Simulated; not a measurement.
Q: Name a neutral molecule of C, O and H with size of the dipole moment (ωB97M-V/def2-TZVPP) between 2.40 and 2.70 D and HOMO–LUMO gap (PBE/def2-TZVPP) between 3.25 and 3.55 eV (PBE0-D4/def2-TZVP geometry).

A: `CC(=O)CC=O` (2.55 D, 3.47 eV); `O=C/C=C\O` (2.62 D, 3.49 eV); `CC(C)(C)C(=O)CC=O` (2.58 D, 3.40 eV). Other molecules can fit too; these were computed, each in one conformer that needn't be the lowest.

Wall-clock times of runs on species here: PBE0-D4/def2-TZVP vibrational analysis (2 runs), 84 s to 1.9 min each. They ran on 2 to 4 threads of Intel Xeon 6975P-C (where recorded). Some shared hosts; development build.
